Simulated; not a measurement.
Values are calculated unless marked as measured or tabulated.
Species: Cf IV. Configuration: [Rn] 5f9.

Level of theory: Dirac Kohn-Sham, AM05, spin-unpolarised, spherical densities, finite nucleus; open shells fill j = l - 1/2 first; Fermi nuclear charge, rms radius 5.84 fm (estimated from 0.836 A^(1/3) + 0.57 fm) (a radial shooting solver on a logarithmic mesh with Libxc functionals).

Energy parts (eV):
part                       energy
total                  -899575.99
kinetic                1141459.00
electron-nucleus      -2356762.02
Hartree                 329958.46
exchange-correlation    -14231.42

Orbitals (lengths in bohr, moments of r in powers of bohr):
orbital  occ.  eigenvalue (eV)      <r^2>      <r>
1s1/2       2        -135045.1  0.0002184  0.01241
2s1/2       2        -25872.44   0.003180  0.05119
2p1/2       2        -25043.80   0.002154  0.04102
2p3/2       4        -19784.22   0.003311  0.05210
3s1/2       2        -6681.804    0.02063   0.1337
3p1/2       2        -6294.740    0.01837   0.1250
3p3/2       4        -5063.017    0.02441   0.1448
3d3/2       4        -4448.642    0.01816   0.1244
3d5/2       6        -4208.123    0.01975   0.1301
4s1/2       2        -1783.392    0.09440   0.2889
4p1/2       2        -1603.935    0.09325   0.2859
4p3/2       4        -1272.424     0.1194   0.3242
4d3/2       4        -987.0722     0.1168   0.3184
4d5/2       6        -927.5422     0.1248   0.3294
4f5/2       6        -551.2499     0.1142   0.3132
4f7/2       8        -534.9298     0.1180   0.3185
5s1/2       2        -428.6550     0.3893   0.5899
5p1/2       2        -355.2231     0.4161   0.6084
5p3/2       4        -270.5171     0.5335   0.6893
5d3/2       4        -162.5992     0.6509   0.7570
5d5/2       6        -149.9877     0.6997   0.7848
6s1/2       2         -84.0709      1.862    1.291
6p1/2       2         -61.9880      2.286    1.427
6p3/2       4         -48.0710      3.108    1.665
5f5/2       6         -33.3519      1.498    1.114
5f7/2       3         -31.6171      1.590    1.146

The highest occupied level is 5f7/2 at -31.617 eV. For comparison, the ionisation energy in NIST's Atomic Spectra Database is 37.7 eV (semi-empirical). In exact Kohn-Sham theory the highest level is minus the ionisation energy, but local and semilocal functionals leave it too shallow, through self-interaction and a potential that decays too fast; potentials with the right tail come closer.

Beside tabulated values, note that spin-unpolarised runs miss the spin-polarisation part of the exchange energy of open shells.

Cost: the calculation behind this took 0.22 s of wall time on one thread (processor not recorded).
